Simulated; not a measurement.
Reactions of `F[SiH2]S[SiH](F)F`.

Isolated molecules relaxed with PBE0-D4/def2-TZVP; ΔE leaves out vibrations. CCSD(T)/CBS is the MP2 limit (def2-TZVPP, def2-QZVPP) plus CCSD(T) − MP2 in def2-TZVPP, frozen cores. This one scheme is used for every species. DFT in def2-TZVPP. For Ge, Ti outer-core shells are correlated without core-valence functions, which leaves a few kJ/mol of doubt a bond. Scalar relativity is left out up to krypton. One conformer a species, not always the lowest.

| reaction | MP2/CBS(def2) (kJ/mol) | ωB97X-V (kJ/mol) | CCSD/CBS(def2) (kJ/mol) |
| --- | --- | --- | --- |
| `F[SiH2]S[SiH](F)F` + `C[O][GeH2][Cl]` → `CO[SiH2]S[SiH](F)F` + `[F][GeH2][Cl]` | 5 | -1 | 5 |
| `F[SiH2]S[SiH](F)F` + `[SiH3]OP` → `F[SiH2]OP` + `F[SiH](F)S[SiH3]` | -19 | -19 | -20 |
| `F[SiH2]S[SiH](F)F` + `CO[SiH2]S[SiH2]OC` → `CO[SiH2]S[SiH](F)F` + `CO[SiH2]S[SiH2]F` | -4 | -5 | -4 |
| `F[SiH2]S[SiH](F)F` + `[SiH3]S` → `F[SiH2]S[SiH3]` + `F[SiH](F)S` | -3 | -2 | -2 |
| `F[SiH2]S[SiH](F)F` + H₂ → `F[SiH](F)S[SiH3]` + H–F | 119 | 116 | 113 |
| `F[SiH2]S[SiH](F)F` + `CN[SiH2]F` → `CN([SiH2]F)[SiH2]F` + `F[SiH](F)S` | -2 | -2 | -5 |
| `F[SiH2]S[SiH](F)F` + `O[SiH](F)F` → `F[SiH2]O[SiH](F)F` + `F[SiH](F)S` | -54 | -56 | -63 |
| `F[SiH2]S[SiH](F)F` + `CC1=CC(C(F)(F)F)=[O+][Ti-]([Cl])([Cl])([Cl])[O]1` → `F[SiH](F)S[SiH2]Cl` + `CC1=CC(C(F)(F)F)=[O+][Ti-]([F])([Cl])([Cl])[O]1` | 37 | 9 | 22 |

**Question.** Give the CCSD(T)/CBS values in the same order. (An estimate is asked.)

**Answer.** The calculation gave: 5, -20, -3, -2, 114, -5, -58, 28 kJ/mol.

Largest T1 diagnostic: 0.022, for `CC1=CC(C(F)(F)F)=[O+][Ti-]([Cl])([Cl])([Cl])[O]1`.

Wall-clock times of runs on species here (2 to 10 atoms): CCSD(T)/def2-QZVPP single point (3 runs), 0.15 to 13 s each on 2 threads, plus one NVIDIA H100 GPU for one of the runs; PBE0-D4/def2-TZVP vibrational analysis (14 runs), 0.15 s to 8.5 min each on 2 to 4 threads. They ran on various AMD EPYC and Arm Neoverse processors (where recorded). Some hosts and some GPUs were shared, and the program was a development build.
